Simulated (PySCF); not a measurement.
Trends in electronic spectra. The calculation used TDDFT CAM-B3LYP/def2-SVPD, vertical, gas phase, core orbitals frozen in the response (PySCF). Geometries: PBE0-D3(BJ)/def2-SVP; one conformer of each isolated species. Triplets are in the Tamm–Dancoff approximation. Atoms past krypton carry core potentials; spin–orbit coupling is left out.

Problem. Rank by computed LUMO energy, highest first.
A. `[Br][Na]`
B. `CC(=O)N[SiH2]O[SiH2]O[SiH3]`
C. `CC#[N]->[Au][SiH3]`
D. `CCSSC`

Solution. B (0.78 eV), D (0.52 eV), C (0.29 eV), A (-1.31 eV).

| SMILES | LUMO (eV) | f (S1) | T1 (eV) | gap (eV) | first f ≥ 0.01 (nm) | S1 mainly |
| --- | --- | --- | --- | --- | --- | --- |
| CC(=O)N[SiH2]O[SiH2]O[SiH3] | 0.78 | 0.001 | 5.26 | 10.07 | 172 | H→L+2 (77%) |
| CCSSC | 0.52 | 0.009 | 4.15 | 8.58 | 190 | H→L (88%) |
| CC#[N]->[Au][SiH3] | 0.29 | 0.064 | 4.71 | 7.99 | 234 | H→L/L+1 (≥84%) |
| [Na][Br] | -1.31 | 0.017 | 3.66 | 6.26 | 331 | H-1/H→L (≥95%) |

H and L stand for HOMO and LUMO. A slash joins orbitals within 0.01 eV of each other, whose weights are summed (≥ marks a lower bound).

- `CC(=O)N[SiH2]O[SiH2]O[SiH3]`: Löwdin shares by element: HOMO oxygen 65% or more, carbon 18%, nitrogen 6%; LUMO silicon 54%, oxygen 6% or more (atoms not listed hold the other 40%).
- `CCSSC`: Löwdin shares by element: HOMO sulfur 79%, carbon 14% or more; LUMO sulfur 85%, carbon 4% or more.
- `CC#[N]->[Au][SiH3]`: for S1 the Löwdin share of gold is 51% in HOMO and 21% in LUMO.
- `[Na][Br]`: Löwdin shares by element: HOMO (one of a set within 0.03 eV) bromine 95%, sodium 5%; LUMO sodium 92%, bromine 8%.

Run times: 4 timed runs behind this (TDDFT CAM-B3LYP/def2-SVPD; inputs of 2 to 20 atoms) took 4.7 s to 22 min of wall time each, on one thread of Arm Neoverse N1 or Arm Neoverse V1 (where recorded). Some hosts were shared, so the times are rough.
